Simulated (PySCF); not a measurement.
**Magnetic susceptibility: [C$_{6}$H$_{9}$OS]+, charge +1**

Geometry (Å), atoms numbered from 1 in this order:
```xyz
17

C    -2.609    0.303   -0.497
C    -1.527   -0.152    0.108
C    -1.144   -0.685    1.472
O     0.193   -0.925    0.952
C    -0.131   -0.414   -0.245
C     0.686   -0.468   -1.452
S     1.050    1.203   -0.791
C     2.466    0.865    0.273
H    -2.592    0.629   -1.523
H    -3.549    0.361    0.023
H    -1.136    0.031    2.294
H    -1.618   -1.618    1.775
H     0.157   -0.423   -2.397
H     1.533   -1.145   -1.453
H     2.734    1.807    0.744
H     2.185    0.138    1.034
H     3.296    0.503   -0.326
```

Total charge +1.

Computed, not measured: GIAO B97-2/pcSseg-1 magnetisability, rotational g tensor and spin-rotation constants, non-relativistic, gas phase in PySCF. Geometry: GFN2-xTB.

The bonding changed while the geometry was optimised; results refer to the coordinates, not to the name. For an ion the centre-of-mass motion in the field is neglected.

Task: How diamagnetic is it, and how anisotropic?

Result: Isotropic -1288 × 10⁻³⁰ J/T², or -77.6 × 10⁻⁶ cm³/mol; principal values -1381, -1335, -1148 × 10⁻³⁰ J/T², anisotropy 214 × 10⁻³⁰ J/T² (root of half the summed squared differences of the principal values). The susceptibility is in cgs units.

Task: Split it along the inertial axes a, b, c into diamagnetic and paramagnetic parts about the centre of mass, with the quadrupole moment.

Result: 
```
axis  χ (10⁻⁶ cm³/mol)  diamagnetic (10⁻⁶ cm³/mol)  paramagnetic (10⁻⁶ cm³/mol)  summed x² of all electrons (Å²)  quadrupole Θ (D Å)
   a             -76.4                      -499.9                        423.5                            188.3              +16.25
   b             -77.3                      -964.8                        887.5                             78.7               -6.78
   c             -79.0                     -1132.8                       1053.8                             39.1               -9.47
```
Anisotropies 2χaa − χbb − χcc = +3.6 and 2χbb − χaa − χcc = +0.8 × 10⁻⁶ cm³/mol. Θ is traceless in Buckingham's convention.

Task: And the rotational g tensor?

Result: 
```tsv
axis	rotational constant (GHz)	g	nuclear part	electronic part
a	3.0351	-0.0078	0.5960	-0.6039
b	1.3848	+0.0058	0.5833	-0.5774
c	1.1560	+0.0067	0.5790	-0.5723
```
Asymmetric top; isotopes 12C, 1H, 16O, 32S; no vibrational averaging.

Time and hardware: the PySCF run behind this (17 atoms in its input) took 60 s (wall time) on one thread of Arm Neoverse N1, with a peak memory of 0.94 GiB. The host was shared with other jobs.
